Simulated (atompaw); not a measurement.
# Logarithmic derivatives: actinium, PAW (atompaw)

Ac (Z = 89), PAW, made with atompaw 4.2.0.5 (PBE, scalar-relativistic). Core [Xe] 4f14 5d10, reference 5f0 6s2 6p6 6d1 7s1.5 7p0.5. Waves: 6s (bound): rc 2.65 bohr; 7s (bound): rc 2.50 bohr; 6p (bound): rc 2.80 bohr; 7p (bound): rc 2.85 bohr; 6d (bound): rc 3.00 bohr; 6d channel at 0.9 Ry: rc 3.00 bohr; 5f (bound, empty): rc 1.60 bohr; 5f channel at 2.3 Ry: rc 1.60 bohr. Local part: bessel scheme, radius 2.65 bohr. Core correction: smooth core density matched at 2.95 bohr. Augmentation charge: gaussian compensation charge, radius 2.65 bohr; PAW radius 3.00 bohr; waves and projectors: custom rrkj vanderbiltortho.

The phase is arctan(r·u′/u) with u = r·R(r), unwrapped; energies in Ry, scanned from -5 to 5 Ry. A pole is an energy at which the radial function vanishes at the test radius. The pseudo phase is shifted by a multiple of π to meet the all-electron one at the reference energy, and phase errors are pseudo minus all-electron; the curves can meet again beyond the range given. Levels narrower than the energy grid can be missing from the lists of poles.

Task: For each channel, where are the poles, and over which energies does the pseudopotential scatter like the atom?

Result:

| channel | radius (bohr) | reference energy (Ry) | poles, all-electron | poles, pseudo | unbroken range about the reference energy with phases within 0.05 rad | phase error 1 Ry above the reference energy (rad) |
| --- | --- | --- | --- | --- | --- | --- |
| s | 3.01 | -0.32 | -2.92, 2.99 | -2.92, 3.09 | the whole range | +0.004 |
| p | 3.01 | -0.11 | -1.17, 4.78 | -1.17, 3.19 | below 1.1 | -0.015 |
| d | 3.01 | -0.20 | 1.09 | 1.09 | below 3.4 | +0.000 |
| f | 3.01 | -0.04 | 0.21, 4.26 | 0.21, 4.30 | the whole range | +0.001 |

Phases in the p channel:

```
E (Ry)  all-electron  pseudo
 -5.00         1.402   1.401
 -4.52         1.390   1.389
 -4.04         1.374   1.372
 -3.56         1.351   1.350
 -3.08         1.317   1.316
 -2.60         1.254   1.252
 -2.12         1.063   1.061
 -1.64        -0.858  -0.859
 -1.16        -1.573  -1.573
 -0.68        -1.700  -1.701
 -0.20        -1.783  -1.783
  0.28        -1.877  -1.877
  0.76        -2.036  -2.044
  1.24        -2.439  -2.525
  1.72        -3.528  -3.827
  2.20        -4.229  -4.406
  2.68        -4.459  -4.597
  3.16        -4.564  -4.707
  3.64        -4.626  -4.806
  4.12        -4.669  -4.953
  4.60        -4.702  -5.384
```

The atompaw run behind this took 47 s (wall time) on one thread (processor not recorded).
